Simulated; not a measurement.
Results of a calculation; reference values are marked as such.
How relativity changes the ionisation of the polonium ion Po2+ ([Hg] 6p2) to Po3+ ([Hg] 6p1). Spin-unpolarised spherical Kohn-Sham, PBE, point nucleus unless stated (finite: rms radius 5.5628 fm), a radial shooting solver on a logarithmic mesh with Libxc functionals. A level marked "c x" has the speed of light scaled by that factor and shares open shells by 2j + 1; other Dirac levels either fill j = l - 1/2 first or share by 2j + 1.

level	E(Po2+) (hartree)	E(Po3+) (hartree)	IE (eV)	HOMO	<r> HOMO (bohr)
non-rel.	-20679.2687	-20678.3428	25.193	6p	2.546
scalar-rel.	-22191.7523	-22190.8149	25.509	6p	2.479
scalar-rel., finite nucleus	-22184.4789	-22183.5413	25.512	6p	2.479
Dirac, 2j+1 shares	-22246.7726	-22245.8264	25.749	6p3/2	2.555
Dirac, low j first	-22246.9287	-22245.9154	27.574	6p1/2	2.316
Dirac, 2j+1 shares, finite nucleus	-22239.3963	-22238.4499	25.752	6p3/2	2.554
Dirac, c x 0.85	-23086.5945	-23085.6345	26.124	6p3/2	2.566
Dirac, c x 1.25	-21603.1418	-21602.2046	25.500	6p3/2	2.549
Dirac, c x 2	-21013.2126	-21012.2829	25.298	6p3/2	2.546

NIST Atomic Spectra Database: 27 eV (semi-empirical). The relativistic part of the total energy of Po2+ is -1560 hartree (Dirac, 2j+1 shares, finite nucleus), 7.5 % of the non-relativistic value. Spin polarisation and multiplet splitting of open shells are left out at every level.

Beside tabulated values, note that relativity, absent from the non-relativistic runs, is large for the heavy elements, and spin-unpolarised runs miss the spin-polarisation part of the exchange energy of open shells, and scalar-relativistic runs lack spin-orbit coupling.

Run times: 18 timed runs behind this took 0.22 to 0.35 s of wall time each (median 0.28 s), on one thread (processor not recorded).
